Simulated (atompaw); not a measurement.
## gallium (Ga) PAW (atompaw): all-electron and pseudo phase curves

gallium, PAW, made with atompaw 4.2.0.5 (PBE, scalar-relativistic). Core [Ar] 3d10, reference 4s2 4p1. Waves: 4s (bound): rc 1.80 bohr; 4s channel at 0.4 Ry: rc 2.25 bohr; 4p (bound): rc 2.25 bohr; 4p channel at 3.4 Ry: rc 2.25 bohr. Local part: bessel scheme, radius 2.10 bohr. Core correction: smooth core density matched at 1.15 bohr. Augmentation charge: besselshape compensation charge, radius 1.80 bohr; PAW radius 2.25 bohr; waves and projectors: custom rrkj vanderbiltortho.

The phase is arctan(r·u′/u) with u = r·R(r), unwrapped; energies in Ry, scanned from -3 to 5 Ry. A pole is an energy at which the radial function vanishes at the test radius. The pseudo phase is shifted by a multiple of π to meet the all-electron one at the reference energy, and phase errors are pseudo minus all-electron; the curves can meet again beyond the range given. Levels narrower than the energy grid can be missing from the lists of poles.

```csv
channel,radius (bohr),reference energy (Ry),"poles, all-electron","poles, pseudo",unbroken range about the reference energy with phases within 0.05 rad,phase error 1 Ry above the reference energy (rad)
s,2.25,-0.66,1.40,1.40,below 4.1,-0.000
p,2.25,-0.19,2.71,2.71,the whole range,-0.001
```

Phases in the p channel:

```tsv
E (Ry)	all-electron	pseudo
-3.00	1.280	1.279
-2.52	1.246	1.245
-2.04	1.198	1.197
-1.56	1.125	1.125
-1.08	1.002	1.002
-0.60	0.755	0.755
-0.12	0.174	0.174
0.36	-0.682	-0.682
0.84	-1.142	-1.143
1.32	-1.345	-1.345
1.80	-1.454	-1.454
2.28	-1.524	-1.524
2.76	-1.576	-1.576
3.24	-1.618	-1.618
3.72	-1.657	-1.657
4.20	-1.696	-1.696
4.68	-1.739	-1.740
```

Cost: the atompaw run behind this took 12 s (wall time) on one thread (processor not recorded).
